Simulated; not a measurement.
Reactions of BrF$_{2}$H$_{3}$Si$_{2}$ (`F[SiH2][SiH](F)Br`).

Computed with an electronic-structure code on PBE0-D4/def2-TZVP structures; ΔE is electronic, products minus reactants. CCSD(T)/CBS is the MP2 limit (def2-TZVPP, def2-QZVPP) plus CCSD(T) − MP2 in def2-TZVPP, frozen cores. Functionals use def2-TZVPP. For Br outer-core shells are correlated without core-valence functions, which leaves a few kJ/mol of doubt a bond. Scalar relativity is left out up to krypton. One conformer a species, not always the lowest.

| reaction | CCSD(T)/CBS(def2) (eV) |
| --- | --- |
| `F[SiH2][SiH](F)Br` + `NC[SiH](N)O` → `N[SiH](F)[SiH2]F` + `NC[SiH](O)Br` | -0.11 |
| `F[SiH2][SiH](F)Br` + `COCOC=O` → `COC[SiH2]F` + `O=CO[SiH](F)Br` | -1.48 |
| `F[SiH2][SiH](F)Br` → `F[Si](F)([SiH3])Br` | ? |
| `F[SiH2][SiH](F)Br` + `C[SiH](N)CS` → `N[SiH2][SiH](F)Br` + `C[SiH](F)CS` | -0.17 |

Fill in the missing values. (An estimate is asked.)

The calculation gave: `F[SiH2][SiH](F)Br` → `F[Si](F)([SiH3])Br`: -0.37 eV.

Largest T1 diagnostic: 0.014, for `COCOC=O`.

Wall times of runs on species here: CCSD(T)/def2-TZVPP single point (11 runs), 3.6 s to 5.4 min each. They ran on 2 to 4 threads of various AMD EPYC, Arm Neoverse and Intel Xeon processors (where recorded), plus one NVIDIA H100 GPU for one of the runs. Some shared hosts and GPUs; development build.
